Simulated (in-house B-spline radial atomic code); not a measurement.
## Ionising No⁴⁺ with different functionals

Computed with a radial B-spline atomic code at the basis-set limit: scalar-relativistic (spin-free X2C) Hamiltonian, Fermi nucleus of rms radius 5.89892 fm, spin-polarised at highest spin, spherical fractional occupations for the functionals, the average over the highest-spin determinants for Hartree-Fock. The ionisation energy is the difference of two self-consistent energies, [Rn] 5f12 → [Rn] 5f11, without Breit or QED terms; ε is the level of the shell that loses the electron (its least bound occupied spin orbital). There is no spin-orbit coupling in this Hamiltonian.

Hybrids are left out here: with spherical fractional occupations of an open shell their exact exchange keeps a self-interaction that integer-occupation calculations don't have.

| method | rung | ΔSCF (eV) | -ε(5f) (eV) |
| --- | --- | --- | --- |
| Hartree-Fock | Hartree-Fock | 58.70 | 61.93 |
| LDA VWN5 | LDA | ? | ? |
| LDA PW92 | LDA | 62.31 | 53.33 |
| LDA exchange-only | LDA | 60.32 | 51.40 |
| PBE | GGA | 61.99 | 53.02 |
| PBEsol | GGA | 62.04 | 53.07 |
| BLYP | GGA | 61.73 | 52.78 |
| RPBE | GGA | 61.93 | 52.96 |
| PW91 | GGA | 62.08 | 53.11 |
| BP86 | GGA | 62.10 | 53.12 |
| AM05 | GGA | 62.09 | 53.10 |
| OLYP | GGA | ? | ? |
| TPSS | meta-GGA | 61.84 | 52.88 |
| SCAN | meta-GGA | 62.01 | 53.09 |
| r2SCAN | meta-GGA | 61.87 | 52.95 |
| M06-L | meta-GGA | 61.74 | 52.81 |
| revTPSS | meta-GGA | 61.86 | 52.89 |

Q: What does LDA VWN5 give?

A: ΔSCF 62.32 eV, and -ε(5f) = 53.34 eV.

Q: What does OLYP give?

A: ΔSCF 62.44 eV, and -ε(5f) = 53.43 eV.

Q: How do they compare with the NIST value?

A: NIST lists 60 eV ± 1.9 (tabulated theory, ground level to ground level). Errors run from -1.30 to +2.44 eV; all lie within about twice that uncertainty, so the table can't rank the methods. Hartree-Fock also lacks correlation.

Cost: 17 timed runs behind this took 0.31 to 3.6 s of wall time each (median 0.34 s), on one thread (processor not recorded).
